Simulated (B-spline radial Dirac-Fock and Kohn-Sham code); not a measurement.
Level of theory: one-electron (LDA, Dirac) transition rates at Dirac-Fock energies; a radial B-spline solver. Free neutral atoms.

Task: Order these holes by natural width, smallest first.
A. Sb M5 (3d5/2)
B. Cs K (1s)
C. Lu M5 (3d5/2)
D. Mn L3 (2p3/2)
E. Mt M5 (3d5/2)

Result: D (0.373 eV), A (0.539 eV), C (1.58 eV), E (5.89 eV), B (12.0 eV).

Values without a named source are computed, but for edge energies of neutral atoms, which are taken from tables.
